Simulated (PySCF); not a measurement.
C₂H₁₀AlNO, singlet, at a GFN2-xTB geometry (such geometries of metal compounds can be far from the true shape). Base run: PySCF with B3LYP/6-31G.

Input for PySCF:
```python
from pyscf import gto, scf, dft, solvent

mol = gto.Mole()
mol.atom = '''
    Al   -0.296748   -0.613843   -1.019145
    H     0.894896   -1.600035   -0.876073
    H    -1.748934   -1.145897   -0.852232
    O    -0.096898    0.673129   -2.032911
    H     0.012401    1.342588   -2.692117
    C     1.111452    0.944050    1.040623
    N    -0.157751    0.257641    0.859250
    C    -0.371844   -0.768108    1.867348
    H     1.220532    1.353912    2.050297
    H     1.915449    0.233301    0.851377
    H     1.192310    1.747352    0.311193
    H    -0.913870    0.937018    0.927145
    H    -0.374971   -0.358661    2.882531
    H     0.420975   -1.509038    1.779861
    H    -1.319270   -1.264749    1.667615
'''
mol.basis = '6-31g'
mol.charge = 0
mol.spin = 0
mol.verbose = 4
mol.build()

mf = dft.RKS(mol)
mf.xc = 'b3lyp'
mf.kernel()
```

Base: dipole (D) 4.82; HOMO-LUMO gap (eV) 7.44.

A changed run: ΔE vs base (kcal/mol) -5.58; dipole (D) 5.42; HOMO-LUMO gap (eV) 7.76.

### Question
Which change was made?
A. model = IEF-PCM; solvent = chloroform; vdw_scale = 1.1
B. model = IEF-PCM; solvent = chloroform; vdw_scale = 1.4
C. model = IEF-PCM; solvent = acetonitrile
D. model = IEF-PCM; solvent = chloroform; vdw_scale = 1.0
E. model = IEF-PCM; solvent = chloroform

### Answer
B, model = IEF-PCM; solvent = chloroform; vdw_scale = 1.4

The base is the gas phase, so ΔE is the electrostatic part of solvation at a fixed geometry, without cavity and dispersion terms.
